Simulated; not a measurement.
Reactions of `OB[SiH]1SS1`.

Gas-phase electronic energies from the program, PBE0-D4/def2-TZVP geometries. CCSD(T)/CBS is the MP2 limit (def2-TZVPP, def2-QZVPP) plus CCSD(T) − MP2 in def2-TZVPP, frozen cores. This one scheme is used for every species, atoms too. Open shells (•) are unrestricted, without spin–orbit coupling. Spin–orbit coupling would lower the free atoms: a little for B, O, S, Si. One conformer a species, not always the lowest.

Question: Order these by ΔE at CCSD(T)/CBS, lowest first. (An estimate is asked.)
A. `OB[SiH]1SS1` + `CC(=N)S` → `CC(=N)SBO` + `[SiH2]1SS1`
B. `OB[SiH]1SS1` + `N[SiH3]` → `OBN[SiH3]` + `[SiH2]1SS1`
C. `OB[SiH]1SS1` + CH₄ → `C[SiH]1SS1` + `BO`
D. `OB[SiH]1SS1` + `[NH2][AlH2]` → `OB[NH][AlH2]` + `[SiH2]1SS1`
E. `OB[SiH]1SS1` → B• + 3 H• + O• + 2 S• + Si•
F. `OB[SiH]1SS1` + H₂ → `[SiH2]1SS1` + `BO`

Answer: B (-30.5 kcal/mol), D (-26.4 kcal/mol), A (-17.9 kcal/mol), F (-6.1 kcal/mol), C (-3.0 kcal/mol), E (+663.2 kcal/mol).

Largest T1 diagnostic: 0.015, for `OB[SiH]1SS1`.

Wall times of runs on species here: PBE0-D4/def2-TZVP vibrational analysis (11 runs), 0.15 s to 2.7 min each. They ran on 2 to 4 threads of various AMD EPYC, Arm Neoverse and Intel Xeon processors (where recorded). Some shared hosts; development build.
